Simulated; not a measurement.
Reactions of H₈O₂Si₃, SMILES `O[SiH]([SiH3])O[SiH3]`.

Calculated with an electronic-structure code (gas phase, PBE0-D4/def2-TZVP geometries, no zero-point term in ΔE). CCSD(T)/CBS is the MP2 limit (def2-TZVPP, def2-QZVPP) plus CCSD(T) − MP2 in def2-TZVPP, frozen cores. This one scheme is used for every species, atoms too. No spin–orbit coupling; open shells (•) take unrestricted orbitals. Spin–orbit coupling would lower the free atoms: a little for O, Si. Each species was taken in one conformer, which may not be the lowest.

```csv
reaction,CCSD(T)/CBS(def2) (kcal/mol)
`O[SiH]([SiH3])O[SiH3]` → `[OH]`• + `[SiH3]O[SiH][SiH3]`•,131.8
`O[SiH]([SiH3])O[SiH3]` + `CCSCS` → `[SiH3]CSCS` + `CO[SiH](O)[SiH3]`,39.4
`O[SiH]([SiH3])O[SiH3]` + `COB(F)S` → `O[SiH]([SiH3])S` + `COB(F)O[SiH3]`,?
`O[SiH]([SiH3])O[SiH3]` → 8 H• + 2 O• + 3 Si•,?
`O[SiH]([SiH3])O[SiH3]` + `CC1N[SiH2]1` → `CC1[SiH2]N1[SiH3]` + `O[SiH](O)[SiH3]`,?
`O[SiH]([SiH3])O[SiH3]` + H₂S → `O[SiH]([SiH3])S` + `O[SiH3]`,13.5
`O[SiH]([SiH3])O[SiH3]` → `O[SiH](O)[SiH3]` + `[SiH2]`,80.6
`O[SiH]([SiH3])O[SiH3]` + CH₄ → `C[SiH](O)O[SiH3]` + SiH₄,-4.3
`O[SiH]([SiH3])O[SiH3]` + CH₃OH → `CO[SiH](O)[SiH3]` + `O[SiH3]`,3.4
`O[SiH]([SiH3])O[SiH3]` + BH₃ → `B[SiH]([SiH3])O[SiH3]` + H₂O,27.8
```

(1) Fill in the missing values. (An estimate is asked.)

Largest T1 diagnostic: 0.015, for `[SiH3]O[SiH][SiH3]`•.

Results:

(1) Computed: `O[SiH]([SiH3])O[SiH3]` + `COB(F)S` → `O[SiH]([SiH3])S` + `COB(F)O[SiH3]`: -3.4 kcal/mol; `O[SiH]([SiH3])O[SiH3]` → 8 H• + 2 O• + 3 Si•: +1053.9 kcal/mol; `O[SiH]([SiH3])O[SiH3]` + `CC1N[SiH2]1` → `CC1[SiH2]N1[SiH3]` + `O[SiH](O)[SiH3]`: +8.0 kcal/mol.

Wall times of runs on species here (2 to 14 atoms): PBE0-D4/def2-TZVPP single point (22 runs), 0.2 to 10 s each on 2 to 4 threads, plus one NVIDIA H100 GPU for one of the runs; PBE0-D4/def2-TZVP vibrational analysis (17 runs), 0.8 s to 4.1 min each on 2 to 4 threads, plus one NVIDIA H100 GPU for 2 of the runs. They ran on various AMD EPYC, Arm Neoverse and Intel Xeon processors (where recorded). Some hosts and some GPUs were shared, and the program was a development build.
